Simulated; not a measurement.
Reactions of `[F][GeH2][O][SiH3]`.

Computed with an electronic-structure code on PBE0-D4/def2-TZVP structures; ΔE is electronic, products minus reactants. CCSD(T)/CBS adds triple-zeta CCSD(T) − MP2 to the extrapolated MP2 energy (def2 sets, frozen cores). This one scheme is used for every species. DFT in def2-TZVPP. B3LYP here is the variant with VWN-RPA as its local correlation; programs differ in this. For Br, Ge, Se outer-core shells are correlated without core-valence functions, which leaves a few kJ/mol of doubt a bond. Scalar relativity is left out up to krypton. Each species was taken in one conformer, which may not be the lowest.

```csv
reaction,B3LYP-D4 (eV),HF/CBS(def2) (eV),PBE0-D4 (eV)
`[F][GeH2][O][SiH3]` + `BO` → `B[O][GeH2][F]` + silanol,0.21,0.22,0.20
`[F][GeH2][O][SiH3]` → `[OH][GeH2][F]` + `[SiH2]`,3.43,3.51,3.49
`[F][GeH2][O][SiH3]` + HBr → `[F][GeH2][Br]` + silanol,-0.29,-0.24,-0.37
`[F][GeH2][O][SiH3]` → H₂ + `[F][Ge][O][SiH3]`,0.30,0.75,0.57
`[F][GeH2][O][SiH3]` + SiH₄ → `[SiH3][O][GeH2][SiH3]` + H–F,0.66,0.99,0.52
`[F][GeH2][O][SiH3]` + H₂ → `[SiH3][O][GeH3]` + H–F,0.60,0.60,0.51
`[F][GeH2][O][SiH3]` → H–F + `[SiH3][O][GeH]`,1.74,2.03,1.90
`[F][GeH2][O][SiH3]` + `C[SeH]` → `C[Se][GeH2][F]` + silanol,-0.11,0.12,-0.19
`[F][GeH2][O][SiH3]` + H₂O → `[OH][GeH2][O][SiH3]` + H–F,0.35,0.44,0.31
`[F][GeH2][O][SiH3]` → `[F][GeH]` + silanol,1.58,1.80,1.76
```

Q: Give the CCSD(T)/CBS values in the same order. (Best estimate.)

A: Computed: 0.20, 3.47, -0.27, 0.49, 0.59, 0.54, 1.84, -0.10, 0.30, 1.77 eV.

Largest T1 diagnostic: 0.015, for `[F][Ge][O][SiH3]`.

Wall-clock times of runs on species here (2 to 12 atoms): PBE0-D4/def2-TZVPP single point (20 runs), 0.05 to 3.4 s each; PBE0-D4/def2-TZVP vibrational analysis (18 runs), 0.15 s to 2 min each. They ran on 2 to 4 threads of various AMD EPYC, Arm Neoverse and Intel Xeon processors (where recorded). Some hosts were shared, so the times are rough. The program was a development build.
